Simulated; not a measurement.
All-electron atom: Am87+ in [He] 2s2 2p4.

Method: Dirac Kohn-Sham, exchange-only PBE, spin-unpolarised, spherical densities, finite nucleus; open shells fill j = l - 1/2 first; Fermi nuclear charge, rms radius 5.9048 fm; computed with a radial shooting solver on a logarithmic mesh with Libxc functionals.

Energy parts (hartree):
part                   energy
total             -17586.6240
kinetic            23902.7007
electron-nucleus  -42126.7189
Hartree              801.5775
exchange            -164.1833

Orbitals (lengths in bohr, moments of r in powers of bohr):
orbital  occ.  eigenvalue (hartree)      <r^2>
1s1/2       2             -4978.282  0.0002383
2s1/2       2             -1217.209   0.003354
2p1/2       2             -1197.141   0.002271
2p3/2       2             -1023.182   0.003331

The highest occupied level is 2p3/2 at -27842 eV. Summed over all electrons, <r^2> = 0.01839 bohr^2, which gives a Langevin (diamagnetic) susceptibility term of -0.0146 x 10^-6 cm^3/mol. The electron density at the nucleus is 7.541e+06 e/bohr^3. For comparison, the ionisation energy in NIST's Atomic Spectra Database is 28040 eV (theoretical). In exact Kohn-Sham theory the highest level is minus the ionisation energy; the functional's error, spin-orbit coupling or QED terms that a run lacks, the filling of open shells and the uncertainty of a tabulated value can all part the two.

Beside tabulated values, note that spin-unpolarised runs miss the spin-polarisation part of the exchange energy of open shells.

Timing: the run behind this needed 0.03 s of wall time on one thread (processor not recorded).
